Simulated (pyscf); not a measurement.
Thermochemistry of product channels of H₂Ge=GeH–GeH₃ (SMILES [GeH2]=[GeH][GeH3]) on the singlet surface, in kcal/mol, from ωB97M-D3(BJ)/def2-TZVP energies (ideal gas, 1 atm, RRHO with modes under 100 cm⁻¹ raised to 100, one conformer, R ln 2 for chiral ones without a mode under 150 cm⁻¹). PySCF, gas phase, ωB97X-D3(BJ)/def2-SVP geometries.

```tsv
products	ΔE	ΔH(298 K)	ΔG(298 K)	ΔG(600 K)
:HGe–GeH₂–GeH₃ (SMILES [GeH][GeH2][GeH3]) [singlet]	-5.0	-5.5	-4.8	-4.0
GeH₂ (SMILES [GeH2]) [singlet] + H₂Ge=GeH₂ (SMILES [GeH2]=[GeH2])	+47.4	+44.4	+34.1	+23.8
```

These are energies of the channels, which say nothing of barriers. The :HGe–GeH₂–GeH₃ minimum is folded, with a close contact between its two end Ge atoms that the SMILES doesn't show; an open chain was not compared. H₂Ge=GeH–GeH₃ may be a fragile minimum: a first optimisation, from another start, lost the drawn bonds. H₂Ge=GeH₂ may be a fragile minimum: a first optimisation, from another start, lost the drawn bonds. Elements up to Kr have no core potential and no relativistic terms here.
